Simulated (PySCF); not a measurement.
Isomers of C7H11NOSi, mass 153.061 u with the commonest isotopes. Level of theory: PBE0/pcSseg-1 in PySCF (dipole) on a GFN2-xTB geometry, gas phase. One conformer each, none proved a minimum here; rigid rotors.

Question: Order these by rotational constant C, smallest first.
A. `[CH3:1]/[CH:2]=[C:3](/[C:4]#[N:5])[O:6][SiH2:7][CH:8]1[CH2:9][CH2:10]1` with C2–C3–O6–Si7 -179°, C3–O6–Si7–C8 180°, O6–Si7–C8–C9 -144°
B. `[CH3:1][O:2][SiH2:3][NH:4][c:5]1[cH:6][cH:7][cH:8][cH:9][cH:10]1` with C1–O2–Si3–N4 -179°, O2–Si3–N4–C5 180°, Si3–N4–C5–C6 -179°
C. `[CH2:1]=[C:2]([CH3:3])[SiH2:4][O:5]/[C:6]([C:7]#[N:8])=[CH:9]/[CH3:10]` with C1–C2–Si4–O5 -6°, C2–Si4–O5–C6 180°, Si4–O5–C6–C7 176°
D. `[CH2:1]=[CH:2][C@@:3]([CH:4]=[O:5])([CH2:6][SiH3:7])[CH2:8][C:9]#[N:10]` with C1–C2–C3–C4 -90°, C2–C3–C4–O5 -97°, C2–C3–C6–Si7 67°, C2–C3–C8–C9 -174°
E. `[N:1]#[C:2][CH2:3][C@@H:4]1[CH2:5][C@H:6]([CH:7]=[O:8])[CH2:9][SiH2:10]1` with C2–C3–C4–C5 -62°, C5–C6–C7–O8 130°, C3–C4–C5–C6 -164°, C4–C5–C6–C7 171°, C5–C6–C9–Si10 -38°, C6–C9–Si10–C4 13°
F. `[N:1]#[C:2][C@@:3]([SiH3:4])([CH:5]=[O:6])[CH:7]1[CH2:8][CH2:9][CH2:10]1` with C2–C3–C5–O6 154°, C2–C3–C7–C8 -53°, C3–C7–C8–C9 134°, C7–C8–C9–C10 -13°, C8–C9–C10–C7 13°, C3–C7–C10–C9 -133°

Answer: B (445.1 MHz), C (456.1 MHz), A (479.2 MHz), E (512.6 MHz), D (685.8 MHz), F (868.6 MHz).

Question: Order these by radius of gyration √(Σ m r²/M), smallest first.
A. `[CH2:1]=[C:2]([CH3:3])[SiH2:4][O:5]/[C:6]([C:7]#[N:8])=[CH:9]/[CH3:10]` with C1–C2–Si4–O5 -6°, C2–Si4–O5–C6 180°, Si4–O5–C6–C7 176°
B. `[CH2:1]=[CH:2][C@@:3]([CH:4]=[O:5])([CH2:6][SiH3:7])[CH2:8][C:9]#[N:10]` with C1–C2–C3–C4 -90°, C2–C3–C4–O5 -97°, C2–C3–C6–Si7 67°, C2–C3–C8–C9 -174°
C. `[CH3:1]/[CH:2]=[C:3](/[C:4]#[N:5])[O:6][SiH2:7][CH:8]1[CH2:9][CH2:10]1` with C2–C3–O6–Si7 -179°, C3–O6–Si7–C8 180°, O6–Si7–C8–C9 -144°
D. `[N:1]#[C:2][C@@:3]([SiH3:4])([CH:5]=[O:6])[CH:7]1[CH2:8][CH2:9][CH2:10]1` with C2–C3–C5–O6 154°, C2–C3–C7–C8 -53°, C3–C7–C8–C9 134°, C7–C8–C9–C10 -13°, C8–C9–C10–C7 13°, C3–C7–C10–C9 -133°
E. `[N:1]#[C:2][CH2:3][C@@H:4]1[CH2:5][C@H:6]([CH:7]=[O:8])[CH2:9][SiH2:10]1` with C2–C3–C4–C5 -62°, C5–C6–C7–O8 130°, C3–C4–C5–C6 -164°, C4–C5–C6–C7 171°, C5–C6–C9–Si10 -38°, C6–C9–Si10–C4 13°
F. `[CH3:1][O:2][SiH2:3][NH:4][c:5]1[cH:6][cH:7][cH:8][cH:9][cH:10]1` with C1–O2–Si3–N4 -179°, O2–Si3–N4–C5 180°, Si3–N4–C5–C6 -179°

Answer: D (2.197 Å), B (2.288 Å), E (2.566 Å), C (2.655 Å), A (2.699 Å), F (2.729 Å).

Question: Order these by out-of-plane moment Σ m c² = (Ia + Ib − Ic)/2, smallest first.
A. `[CH2:1]=[C:2]([CH3:3])[SiH2:4][O:5]/[C:6]([C:7]#[N:8])=[CH:9]/[CH3:10]` with C1–C2–Si4–O5 -6°, C2–Si4–O5–C6 180°, Si4–O5–C6–C7 176°
B. `[CH3:1]/[CH:2]=[C:3](/[C:4]#[N:5])[O:6][SiH2:7][CH:8]1[CH2:9][CH2:10]1` with C2–C3–O6–Si7 -179°, C3–O6–Si7–C8 180°, O6–Si7–C8–C9 -144°
C. `[O:1]=[CH:2][NH:3][C:4]1=[CH:5][SiH2:6][C@H:7]2[CH2:8][C@@H:9]1[CH2:10]2` with O1–C2–N3–C4 0°, C2–N3–C4–C5 180°
D. `[N:1]#[C:2][CH2:3][C@@H:4]1[CH2:5][C@H:6]([CH:7]=[O:8])[CH2:9][SiH2:10]1` with C2–C3–C4–C5 -62°, C5–C6–C7–O8 130°, C3–C4–C5–C6 -164°, C4–C5–C6–C7 171°, C5–C6–C9–Si10 -38°, C6–C9–Si10–C4 13°
E. `[CH2:1]=[CH:2][C@@:3]([CH:4]=[O:5])([CH2:6][SiH3:7])[CH2:8][C:9]#[N:10]` with C1–C2–C3–C4 -90°, C2–C3–C4–O5 -97°, C2–C3–C6–Si7 67°, C2–C3–C8–C9 -174°
F. `[CH3:1][O:2][SiH2:3][NH:4][c:5]1[cH:6][cH:7][cH:8][cH:9][cH:10]1` with C1–O2–Si3–N4 -179°, O2–Si3–N4–C5 180°, Si3–N4–C5–C6 -179°
G. `[N:1]#[C:2][C@@:3]([SiH3:4])([CH:5]=[O:6])[CH:7]1[CH2:8][CH2:9][CH2:10]1` with C2–C3–C5–O6 154°, C2–C3–C7–C8 -53°, C3–C7–C8–C9 134°, C7–C8–C9–C10 -13°, C8–C9–C10–C7 13°, C3–C7–C10–C9 -133°

Answer: F (4.52 u·Å²), A (6.76 u·Å²), D (21.71 u·Å²), B (24.07 u·Å²), C (41.55 u·Å²), E (64.32 u·Å²), G (156.76 u·Å²).

| SMILES | point group | Ia (u·Å²) | Ib (u·Å²) | Ic (u·Å²) | κ | μa (D) | μb (D) | μc (D) |
| --- | --- | --- | --- | --- | --- | --- | --- | --- |
| C=C[C@@](C=O)(C[SiH3])CC#N | C1 | 414.71 | 450.88 | 736.95 | 0.63 | 3.84 | 3.19 | 0.79 |
| N#C[C@@]([SiH3])(C=O)C1CCC1 | C1 | 361.99 | 533.35 | 581.82 | -0.70 | 0.11 | 0.04 | 2.62 |
| O=CNC1=C[SiH2][C@H]2C[C@@H]1C2 | Cs | 211.09 | 616.89 | 744.88 | -0.84 | 0.55 | 2.36 | 0.00 |
| CO[SiH2]Nc1ccccc1 | near Cs | 116.83 | 1027.54 | 1135.33 | -0.98 | 1.97 | 0.01 | 0.06 |
| C/C=C(/C#N)O[SiH2]C1CC1 | near Cs | 265.95 | 836.77 | 1054.57 | -0.82 | 1.57 | 3.53 | 0.01 |
| N#CC[C@@H]1C[C@H](C=O)C[SiH2]1 | C1 | 319.39 | 709.85 | 985.82 | -0.63 | 0.02 | 4.84 | 1.35 |
| C=C(C)[SiH2]O/C(C#N)=C/C | C1 | 216.27 | 905.22 | 1107.97 | -0.89 | 1.84 | 3.91 | 0.12 |

Cost: 7 timed runs behind this (PBE0/pcSseg-1 NMR shielding; inputs of 21 atoms) needed 53 s to 2.4 min of wall time each (median 1.9 min), on one thread of various Arm Neoverse and Intel Xeon processors. The hosts were shared, so the times are rough.
